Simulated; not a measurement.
Reactions of C2H6O2Si2, SMILES `O[SiH2]O[SiH]1C=C1`.

Calculated with an electronic-structure code (gas phase, PBE0-D4/def2-TZVP geometries, no zero-point term in ΔE). CCSD(T)/CBS adds triple-zeta CCSD(T) − MP2 to the extrapolated MP2 energy (def2 sets, frozen cores). This one scheme is used for every species. DFT in def2-TZVPP. For Ga outer-core shells are correlated without core-valence functions, which leaves a few kJ/mol of doubt a bond. Scalar relativity is left out up to krypton. One conformer a species, not always the lowest.

| reaction | ωB97X-V (kcal/mol) | CCSD/CBS(def2) (kcal/mol) | ωB97M-V (kcal/mol) | r2SCAN-D4 (kcal/mol) | CCSD(T)/CBS(def2) (kcal/mol) |
| --- | --- | --- | --- | --- | --- |
| `O[SiH2]O[SiH]1C=C1` + `BN` → `BN[SiH2]O` + `O[SiH]1C=C1` | 15.7 | 16.0 | 15.6 | 16.1 | 15.6 |
| `O[SiH2]O[SiH]1C=C1` + `[SiH3]Cl` → `O[SiH2][SiH2]Cl` + `O[SiH]1C=C1` | 30.7 | 32.5 | 31.9 | 29.9 | 31.6 |
| `O[SiH2]O[SiH]1C=C1` + `[NH2][GaH][OH]` → `[NH2][GaH][O][SiH2]O` + `O[SiH]1C=C1` | -3.1 | -2.4 | -3.3 | -3.2 | -2.7 |
| `O[SiH2]O[SiH]1C=C1` + `OBF` → `O[SiH2]B(O)F` + `O[SiH]1C=C1` | 35.9 | 38.0 | 37.0 | 36.1 | 37.3 |
| `O[SiH2]O[SiH]1C=C1` + `C[SiH](O)O` → `C[SiH](O)O[SiH2]O` + `O[SiH]1C=C1` | -2.1 | -1.5 | -2.2 | -2.1 | -1.8 |
| `O[SiH2]O[SiH]1C=C1` + `F[SiH2]Cl` → `Cl[SiH]1C=C1` + `O[SiH2]O[SiH2]F` | -2.4 | -2.8 | -2.5 | -2.6 | -2.8 |
| `O[SiH2]O[SiH]1C=C1` + `CC(=N)F` → `F[SiH]1C=C1` + `CC(=N)O[SiH2]O` | -13.1 | -12.9 | -13.3 | -13.1 | -13.5 |
| `O[SiH2]O[SiH]1C=C1` + `CC(O)=S` → `CC(=S)O[SiH2]O` + `O[SiH]1C=C1` | 11.7 | 11.8 | 11.5 | 12.1 | 11.4 |

Largest T1 diagnostic: 0.017, for `CC(O)=S`.

Wall-clock times of runs on species here (5 to 14 atoms): PBE0-D4/def2-TZVPP single point (20 runs), 0.65 to 4.6 s each on 2 to 4 threads, plus one NVIDIA H100 GPU for 3 of the runs; PBE0-D4/def2-TZVP vibrational analysis (15 runs), 9 s to 2.2 min each on 2 to 4 threads. They ran on various AMD EPYC, Arm Neoverse and Intel Xeon processors (where recorded). Some hosts and some GPUs were shared with other jobs. The program was a development build.
